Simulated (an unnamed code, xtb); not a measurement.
## Ranking isomers of C2H6O2SeSi

3 gas-phase structures of C2H6O2SeSi, from a drawn sample of its isomers (lower ones may exist). Each was relaxed with GFN2-xTB; where two conformers were screened, the lower at r2SCAN-D4/def2-SVP//GFN2-xTB is listed:

A. `O=C(C[SeH])O[SiH3]`, a singlet
B. `C[Se][SiH2]OC=O`, a singlet
C. `[SeH][SiH]1OCCO1`, a singlet

**Question.** Which do you expect lowest at r2SCAN-D4/def2-SVP//GFN2-xTB, and how would the others follow?

**Answer.** Calculated order at r2SCAN-D4/def2-SVP//GFN2-xTB: C (0.0), B (8.8), A (29.0) kcal/mol.

Energies above the lowest of each column, in kcal/mol; the last columns are at r2SCAN-D4/def2-SVP geometries:

| structure | GFN2-xTB | HF/STO-3G | r2SCAN-D4/def2-SVP//GFN2-xTB | r2SCAN-D4/def2-SVP | CCSD(T)/def2-SVP + ΔMP2/def2-TZVPP |
| --- | --- | --- | --- | --- | --- |
| C | 0.0 | 0.0 | 0.0 | 0.0 | 0.0 |
| B | 30.2 | 26.4 | 8.8 | 11.5 | 17.4 |
| A | 37.3 | 49.2 | 29.0 | 30.9 | 36.9 |

Every level run on C puts it lowest or level with the lowest. Flexible structures stand in one conformer each, not always the lowest. The ΔMP2 step shifts differences by up to 9.4 kcal/mol, which makes them less sure. ΔMP2 is the change of the MP2 energy from the smaller to the larger basis.

Programs: unnamed code, xtb 6.7.1.

Wall times with 12 atoms in the input: unnamed code (15 runs), 0.22 to 37 s each. They ran on 4 threads of Arm Neoverse V2. Each time covers all that its run computed. The hosts were shared, so the times are rough. The unnamed code was a development build.
